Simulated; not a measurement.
The program was given this input:
Input:
```yaml
crystal:
  periodic: [false, false, false]
  atoms:
    - {symbol: B, position_ang: [0.77176572, -0.38326126, -0.00712341]}
    - {symbol: N, position_ang: [-0.50098332, 0.12964714, 0.00508320]}
    - {symbol: H, position_ang: [1.71461686, 0.31236266, -0.02031081]}
    - {symbol: H, position_ang: [-0.72292847, 1.12140556, 0.00373476]}
    - {symbol: H, position_ang: [-1.34363377, -0.42499191, 0.01661071]}
basis:
  gaussian:
    orbitals: cc-pVDZ
magnetization: {spin_polarized: true, initial_magnetization: 1}
correlation: {method: mp2}
```

Give the MP2 correlation energy at the level MP2/cc-pVDZ run with an electronic-structure code.

-0.2387 Eh

Estimate the SCF-reference <S^2> that MP2/cc-pVDZ returns for this input.

0.757

Predict the number of basis functions from MP2/cc-pVDZ.

43

What is the computed total energy (MP2/cc-pVDZ)?

-81.0975 Eh
